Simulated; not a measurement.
CH2GeNO, SMILES `O=C=[N][GeH2]` radical. Charge 0, multiplicity 2. Geometry: relaxed with PBE0-D4/def2-TZVP.

```xyz
6

O    -0.276   -1.631   -2.256
C    -0.192   -0.829   -1.413
N    -0.094    0.044   -0.596
Ge   -0.192    0.446    1.188
H    -0.386    1.975    1.250
H     1.141   -0.006    1.828
```

Question: What is the dipole moment at ωB97M-V/def2-TZVPP? (Estimate.)

Answer: The calculation gave: 2.63 D, with components (-0.07, 0.96, 2.45) D in this frame, pointing from negative to positive charge.

Question: And with PBE, r2SCAN, B3LYP? (Estimate.)

Answer: The calculation gave: PBE 2.32 D, r2SCAN 2.45 D, B3LYP 2.55 D.

Question: Give the Mulliken charges with ωB97M-V, r2SCAN, B3LYP in def2-TZVPP. (An estimate is asked.)

Answer: the program gave:
```tsv
atom	ωB97M-V	r2SCAN	B3LYP
O1	-0.25	-0.24	-0.22
C2	0.32	0.31	0.24
N3	-0.34	-0.33	-0.27
Ge4	0.21	0.24	0.23
H5	0.03	0.00	0.01
H6	0.03	0.00	0.01
```

B3LYP here is the variant with VWN-RPA as its local correlation; programs differ in this.

Wall times of runs on this molecule (6 atoms): PBE0-D4/def2-TZVPP single point, 2.6 s; B97M-V/def2-TZVPP single point, 6.5 s; PBE0-D4/def2-TZVP relaxation, 51 s; PBE0-D4/def2-TZVP vibrational analysis, 65 s. They ran on 4 threads of Arm Neoverse V1. The hosts were shared with other jobs. The program was a development build.
